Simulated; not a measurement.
Reaction 2 R1 → P1, each structure at its B3LYP-D3(BJ)/def2-TZVP stationary point, reached from a drawn start (curvature not checked).
R1, N2 (SMILES N#N) (charge 0, multiplicity 1):
```xyz
2

N      0.000     0.000     0.545
N      0.000     0.000    -0.545
```
P1, N4 (SMILES N#N.N#N) (charge 0, multiplicity 1):
```xyz
4

N      0.0000     0.5454    -1.8258
N      0.0000    -0.5454    -1.8258
N      0.0000     0.5454     1.8258
N      0.0000    -0.5454     1.8258
```

P less R. No zero-point or thermal terms. One arrangement of each flexible species, with no search for the lowest. No counterpoise correction.

Correlated levels freeze the cores. CBS(a, b) extrapolates the correlation energy as X⁻³ and adds the Hartree–Fock energy of set b.

Run with an electronic-structure code. Each number belongs to the level named beside it.

**Question.** Give the reaction energy at the level BHLYP/def2-TZVPPD.

**Answer.** 8 meV

**Question.** Estimate the reaction energy that MP2/CBS(aug-cc-pVTZ, aug-cc-pVQZ) returns for this input.

**Answer.** -15 meV

**Question.** Give the reaction energy at the level CCSD(T)/CBS(aug-cc-pVTZ, aug-cc-pVQZ).

**Answer.** -10 meV
